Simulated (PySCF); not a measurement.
Field gradients from PBE0/pcSseg-1 densities (PySCF, non-relativistic) at GFN2-xTB geometries, isolated species, one conformer each; χzz is the principal value of largest magnitude, with Q(14N) = 0.02044 b, Q(17O) = −0.0256 b. GFN2-xTB bond lengths can be off by several hundredths of an ångström, more for odd bonds, and the gradients follow them. With so small a basis the couplings can be 20 % off.

**Question.** Rank these 14N sites by the size of the quadrupole coupling, smallest first.
A. The nitrogen bridging silicon atoms of `CO[SiH2]N[SiH3]`
B. The nitrile nitrogen of `C#C[SiH2][C@H](C)/C(C#N)=C/F`
C. The silicon-bound nitrogen of `C[Si@H](N)O[SiH3]`
D. The nitrogen bridging silicon atoms of `CN([SiH3])[SiH2]O`
E. N4 (silicon-bound nitrogen) in `[CH3:1][NH:2][Si@@H:3]1[NH:4][CH2:5][C@@H:6]([CH2:7][F:8])[NH:9]1`

**Answer.** A (3.752 MHz), D (3.959 MHz), C (4.409 MHz), B (4.695 MHz), E (5.167 MHz).

**Question.** Rank these 17O sites by the size of the quadrupole coupling, smallest first.
A. The silanol oxygen of `CN([SiH3])[SiH2]O`
B. The silyl ether oxygen of `CO[SiH2]N[SiH3]`
C. The siloxane oxygen of `C[Si@H](N)O[SiH3]`

**Answer.** C (6.635 MHz), A (9.025 MHz), B (10.33 MHz).

All sites together:

```tsv
nucleus	site	Vzz (au)	η	χzz (MHz)
14N	N4 (silicon-bound nitrogen) in [CH3:1][NH:2][Si@@H:3]1[NH:4][CH2:5][C@@H:6]([CH2:7][F:8])[NH:9]1	-1.076	0.43	-5.167
14N	the nitrogen bridging silicon atoms of CO[SiH2]N[SiH3]	-0.781	0.47	-3.752
14N	the nitrile nitrogen of C#C[SiH2][C@H](C)/C(C#N)=C/F	-0.978	0.09	-4.695
14N	the nitrogen bridging silicon atoms of CN([SiH3])[SiH2]O	-0.824	0.62	-3.959
14N	the silicon-bound nitrogen of C[Si@H](N)O[SiH3]	-0.918	0.38	-4.409
17O	the siloxane oxygen of C[Si@H](N)O[SiH3]	1.103	0.02	-6.635
17O	the silyl ether oxygen of CO[SiH2]N[SiH3]	1.718	0.46	-10.33
17O	the silanol oxygen of CN([SiH3])[SiH2]O	1.500	0.46	-9.025
```

Cost: 5 timed runs behind this (PBE0/pcSseg-1 NMR shielding; inputs of 14 to 21 atoms) needed 14 to 43 s of wall time each (median 20 s), on one thread of AMD EPYC 9R45 or Arm Neoverse V1. The hosts were shared with other jobs.
